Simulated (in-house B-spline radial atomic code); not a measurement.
A calculation on Pu XLIX (Pu48+): its settings, and results tabulated from the run. Computed with an all-electron radial atomic-structure program (B-spline basis): scalar-relativistic (X2C) HSE06, spin-polarised, spherical fractional occupations, Fermi nucleus of rms radius 5.8948 fm.

Command:
```bash
python run_scf.py task.json out
```
Settings (nuclear radius in fm, mass in u):
```
Z                94
configuration    [Kr] 4d10
hamiltonian      x2c
method           hse06
spin_polarised   True
nucleus          fermi
rms_radius       5.8948
atomic_mass      244.0642
speed_of_light   137.035999084
```

Output (hartree, bohr):
```
 radial grid: 56 intervals, B-splines of order 8, outer radius 2.1355 bohr

 iter        energy (Eh)    residual
    1      -27920.866334    1.04e+01
    2      -28041.229642    1.43e+00
    3      -28045.891325    5.66e-01
    4      -28046.625244    2.23e-01
    5      -28046.753970    4.68e-02
    6      -28046.760212    5.02e-04
    7      -28046.760213    1.01e-05
    8      -28046.760213    2.57e-07

 total energy                    -28046.76021
 kinetic                           35104.9241
 electron-nucleus                 -68929.4483
 Hartree                            6189.1045
 exact exchange                     -100.8989
 exchange-correlation               -310.4417

 orbital      occ     eigenvalue          <r>       <r^2>       <1/r>       r_max
 1s up      1.000     -4561.4200    0.0122666 0.000218446     148.293    0.006725
 1s down    1.000     -4561.4200    0.0122666 0.000218446     148.293    0.006725
 2s up      1.000      -928.9339     0.054432  0.00358616      35.602     0.04649
 2s down    1.000      -928.9339     0.054432  0.00358616      35.602     0.04649
 2p up      3.000      -786.9729    0.0511177  0.00322225     25.5082     0.03925
 2p down    3.000      -786.9729    0.0511177  0.00322225     25.5082     0.03925
 3s up      1.000      -298.1079       0.1415   0.0230599      12.612      0.1322
 3s down    1.000      -298.1079       0.1415   0.0230599      12.612      0.1322
 3p up      3.000      -258.3787      0.14521   0.0245609     9.97799      0.1345
 3p down    3.000      -258.3787      0.14521   0.0245609     9.97799      0.1345
 3d up      5.000      -222.7753     0.133057   0.0206294     8.97418      0.1104
 3d down    5.000      -222.7753     0.133057   0.0206294     8.97418      0.1104
 4s up      1.000      -130.1843     0.291332   0.0957564     5.67703      0.2852
 4s down    1.000      -130.1843     0.291332   0.0957564     5.67703      0.2852
 4p up      3.000      -115.9570      0.30666    0.106694     4.75639      0.3003
 4p down    3.000      -115.9570      0.30666    0.106694     4.75639      0.3003
 4d up      5.000      -101.9137     0.308504    0.108987     4.31681      0.2979
 4d down    5.000      -101.9137     0.308504    0.108987     4.31681      0.2979
```

Run time, properties included: 0.57 s on 1 thread of Arm Neoverse V2 (shared host).

One-electron X2C: radii and densities carry no picture-change correction, so inner-shell <1/r> comes out high (for 1s by about 2 % at Z = 33, 5 % at 54, 10 % at 75, 30 % at 118) and <r> low.
